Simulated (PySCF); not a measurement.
Isomers of C6H15PS, mass 150.063 u with the commonest isotopes. Method: PBE0/pcSseg-1 in PySCF (dipole) on a GFN2-xTB geometry, gas phase. One conformer each, none proved a minimum here; rigid rotors.

**Question.** Order these by rotational constant C, largest first.
A. `[CH3:1][S:2][CH2:3][P:4]([CH3:5])[CH:6]([CH3:7])[CH3:8]` with C1–S2–C3–P4 -172°, S2–C3–P4–C5 -68°, C3–P4–C6–C7 -73°
B. `[CH3:1][CH:2]([CH3:3])[PH:4](=[S:5])[CH:6]([CH3:7])[CH3:8]` with C1–C2–P4–S5 -56°, C2–P4–C6–C7 69°
C. `[CH3:1][CH2:2][CH2:3][CH2:4][P@H:5](=[S:6])[CH2:7][CH3:8]` with C1–C2–C3–C4 -178°, C2–C3–C4–P5 -62°, C3–C4–P5–S6 -44°, C4–P5–C7–C8 -173°
D. `[CH3:1][CH2:2][P:3]([CH2:4][CH3:5])[CH2:6][S:7][CH3:8]` with C1–C2–P3–C4 -70°, C2–P3–C4–C5 -47°, C2–P3–C6–S7 165°, P3–C6–S7–C8 64°
E. `[CH3:1][CH2:2][C:3]([CH3:4])([CH3:5])[P@@H:6]([CH3:7])=[S:8]` with C1–C2–C3–C4 -61°, C2–C3–P6–C7 44°
F. `[CH3:1][S:2][CH2:3][PH:4][C:5]([CH3:6])([CH3:7])[CH3:8]` with C1–S2–C3–P4 155°, S2–C3–P4–C5 73°
G. `[CH3:1][CH:2]([CH3:3])[CH2:4][P:5]([CH3:6])([CH3:7])=[S:8]` with C1–C2–C4–P5 -65°, C2–C4–P5–C6 -155°

**Answer.** E (892.8 MHz), G (848.2 MHz), B (817.4 MHz), D (702.9 MHz), F (682.5 MHz), C (626.7 MHz), A (596.8 MHz).

**Question.** Order these by radius of gyration √(Σ m r²/M), smallest first.
A. `[CH3:1][CH2:2][P:3]([CH2:4][CH3:5])[CH2:6][S:7][CH3:8]` with C1–C2–P3–C4 -70°, C2–P3–C4–C5 -47°, C2–P3–C6–S7 165°, P3–C6–S7–C8 64°
B. `[CH3:1][S:2][CH2:3][PH:4][C:5]([CH3:6])([CH3:7])[CH3:8]` with C1–S2–C3–P4 155°, S2–C3–P4–C5 73°
C. `[CH3:1][CH2:2][CH2:3][CH2:4][P@H:5](=[S:6])[CH2:7][CH3:8]` with C1–C2–C3–C4 -178°, C2–C3–C4–P5 -62°, C3–C4–P5–S6 -44°, C4–P5–C7–C8 -173°
D. `[CH3:1][CH:2]([CH3:3])[CH2:4][P:5]([CH3:6])([CH3:7])=[S:8]` with C1–C2–C4–P5 -65°, C2–C4–P5–C6 -155°
E. `[CH3:1][CH2:2][C:3]([CH3:4])([CH3:5])[P@@H:6]([CH3:7])=[S:8]` with C1–C2–C3–C4 -61°, C2–C3–P6–C7 44°
F. `[CH3:1][CH2:2][P@@H:3](=[S:4])[C:5]([CH3:6])([CH3:7])[CH3:8]` with C1–C2–P3–S4 55°
G. `[CH3:1][S:2][CH2:3][P:4]([CH3:5])[CH:6]([CH3:7])[CH3:8]` with C1–S2–C3–P4 -172°, S2–C3–P4–C5 -68°, C3–P4–C6–C7 -73°

**Answer.** E (2.089 Å), F (2.110 Å), D (2.171 Å), A (2.285 Å), B (2.326 Å), C (2.390 Å), G (2.419 Å).

**Question.** Order these by rotational constant B, largest first.
A. `[CH3:1][CH2:2][P:3]([CH2:4][CH3:5])[CH2:6][S:7][CH3:8]` with C1–C2–P3–C4 -70°, C2–P3–C4–C5 -47°, C2–P3–C6–S7 165°, P3–C6–S7–C8 64°
B. `[CH3:1][CH:2]([CH3:3])[CH2:4][P:5]([CH3:6])([CH3:7])=[S:8]` with C1–C2–C4–P5 -65°, C2–C4–P5–C6 -155°
C. `[CH3:1][S:2][CH2:3][P:4]([CH3:5])[CH:6]([CH3:7])[CH3:8]` with C1–S2–C3–P4 -172°, S2–C3–P4–C5 -68°, C3–P4–C6–C7 -73°
D. `[CH3:1][CH2:2][C:3]([CH3:4])([CH3:5])[P@@H:6]([CH3:7])=[S:8]` with C1–C2–C3–C4 -61°, C2–C3–P6–C7 44°
E. `[CH3:1][CH2:2][P@@H:3](=[S:4])[C:5]([CH3:6])([CH3:7])[CH3:8]` with C1–C2–P3–S4 55°
F. `[CH3:1][CH:2]([CH3:3])[PH:4](=[S:5])[CH:6]([CH3:7])[CH3:8]` with C1–C2–P4–S5 -56°, C2–P4–C6–C7 69°
G. `[CH3:1][S:2][CH2:3][PH:4][C:5]([CH3:6])([CH3:7])[CH3:8]` with C1–S2–C3–P4 155°, S2–C3–P4–C5 73°

**Answer.** F (1148 MHz), E (1113 MHz), D (1043 MHz), B (915.8 MHz), A (811.7 MHz), G (724.2 MHz), C (699.3 MHz).

```csv
SMILES,point group,Ia (u·Å²),Ib (u·Å²),Ic (u·Å²),κ,μa (D),μb (D),μc (D)
CSCPC(C)(C)C,C1,186.06,697.81,740.50,-0.96,0.62,0.11,1.04
CC(C)CP(C)(C)=S,C1,267.24,551.81,595.81,-0.87,0.96,4.28,0.95
CC[P@@H](=S)C(C)(C)C,C1,280.58,454.04,601.93,-0.43,2.03,4.00,0.32
CCCC[P@H](=S)CC,C1,202.90,705.68,806.37,-0.90,0.05,4.24,0.45
CSCP(C)C(C)C,C1,186.50,722.70,846.77,-0.90,0.43,1.43,1.96
CCC(C)(C)[P@@H](C)=S,C1,259.00,484.37,566.08,-0.72,4.51,1.56,0.64
CCP(CC)CSC,C1,224.91,622.62,718.99,-0.86,1.14,0.41,0.26
CC(C)[PH](=S)C(C)C,C1,302.88,440.09,618.27,-0.22,1.08,4.38,0.61
```

Timing: 8 timed runs behind this (PBE0/pcSseg-1 NMR shielding; inputs of 23 atoms) took 42 to 84 s of wall time each (median 49 s), on one thread of various Arm Neoverse and Intel Xeon processors (where recorded). Some hosts were shared with other jobs.
